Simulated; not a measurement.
Calculated with an electronic-structure code (gas phase, PBE0-D4/def2-TZVP geometries, no zero-point term in ΔE). CCSD(T)/CBS adds triple-zeta CCSD(T) − MP2 to the extrapolated MP2 energy (def2 sets, frozen cores). This one scheme is used for every species. def2 core potentials past Kr. For Se, Sn outer-core shells are correlated without core-valence functions, which leaves a few kJ/mol of doubt a bond. Scalar relativity is left out up to krypton. One conformer a species, not always the lowest.

`C=C(Cl)[SeH]` + `C[O][SnH]([Cl])[Cl]` → `C[O][Sn]([Cl])([Cl])[SeH]` + `C=CCl`  (formal exchange of groups at the Se–C bond)

| level | ΔE (kcal/mol) |
| --- | --- |
| HF/def2-TZVPP | -32.1 |
| CCSD/def2-TZVPP | -28.9 |

**Question.** What does CCSD(T)/CBS give? (Estimate.)

**Answer.** Computed: -30.5 kcal/mol. The listed levels differ from it by -1.6, 1.6 kcal/mol.

Largest T1 diagnostic among the species: 0.013.

In def2-TZVPP, CCSD(T) changes the Hartree–Fock value by +3.5 kcal/mol (the triples alone add +0.4 kcal/mol) and MP2 changes it by +3.3 kcal/mol. From PBE to PBE0 (25 % exact exchange), in def2-TZVPP and without D4, ΔE moves by −0.8 kcal/mol.

CCSD(T)/CBS has its own doubt, a few kJ/mol and more with outer-core shells, so smaller differences from it don't rank the levels.

Wall times of runs on species here (6 to 10 atoms): PBE0-D4/def2-TZVPP single point (4 runs), 0.6 to 4.2 s each on 2 to 4 threads, plus one NVIDIA H100 GPU for one of the runs; PBE0-D4/def2-TZVP vibrational analysis (3 runs), 15 s to 3.1 min each on 2 to 4 threads. They ran on various AMD EPYC, Arm Neoverse and Intel Xeon processors. The hosts and some GPUs were shared, and the program was a development build.
